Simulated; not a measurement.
Results of a calculation; reference values are marked as such.
Zr4+, configuration [Kr]. Code: a radial shooting solver on a logarithmic mesh with Libxc functionals. Model: scalar-relativistic Kohn-Sham, r2SCAN, spin-polarised, spherical densities, finite nucleus; meta-GGA in the generalised Kohn-Sham scheme; Fermi nuclear charge, rms radius 4.2694 fm.

X-ray form factor f0, the Fourier transform of the density (f0(0) = 36):

| sin(theta)/lambda (1/angstrom) | f0 (electrons) |
|---|---|
| 0.05 | 35.643 |
| 0.1 | 34.623 |
| 0.15 | 33.083 |
| 0.2 | 31.212 |
| 0.25 | 29.205 |
| 0.3 | 27.223 |
| 0.4 | 23.703 |
| 0.5 | 20.912 |
| 0.6 | 18.668 |
| 0.8 | 14.968 |
| 1 | 11.877 |
| 1.25 | 9.013 |
| 1.5 | 7.241 |
| 2 | 5.553 |

Timing: the run behind this took 0.2 s of wall time on one thread (processor not recorded).
